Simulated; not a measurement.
Calculated with an electronic-structure code (gas phase, PBE0-D4/def2-TZVP geometries, no zero-point term in ΔE). CCSD(T)/CBS is the MP2 limit (def2-TZVPP, def2-QZVPP) plus CCSD(T) − MP2 in def2-TZVPP, frozen cores. This one scheme is used for every species. DFT in def2-TZVPP. B3LYP here is the variant with VWN-RPA as its local correlation; programs differ in this. Scalar relativity is left out up to krypton. Each species was taken in one conformer, which may not be the lowest.

Consider the formal exchange of groups at a Zn–C bond: `CO[CH2][ZnH]` + `OCCO` → `O[CH2][ZnH]` + `COCCO`.

```csv
level,ΔE (kJ/mol),difference from CCSD(T)/CBS
r2SCAN-D4,7.9,-1.6
PBE0-D4,9.0,-0.5
B3LYP-D4,7.9,-1.6
ωB97X-V,9.5,0.0
PBE,7.4,-2.1
PBE0,9.1,-0.4
CCSD(T)/def2-TZVPP,10.7,1.2
MP2/def2-QZVPP,10.6,1.1
HF/CBS(def2),9.8,0.3
MP2/CBS(def2),10.2,0.7
CCSD(T)/CBS,9.5,0
```

Largest T1 diagnostic among the species: 0.014.

CCSD(T)/CBS has its own doubt, a few kJ/mol, so smaller differences from it don't rank the levels.

Wall times of runs on species here (7 to 13 atoms): PBE0-D4/def2-TZVPP single point (4 runs), 2.4 to 4.1 s each; PBE0-D4/def2-TZVP vibrational analysis (2 runs), 85 to 98 s each. They ran on 2 to 4 threads of various AMD EPYC and Arm Neoverse processors. The hosts were shared, and the program was a development build.
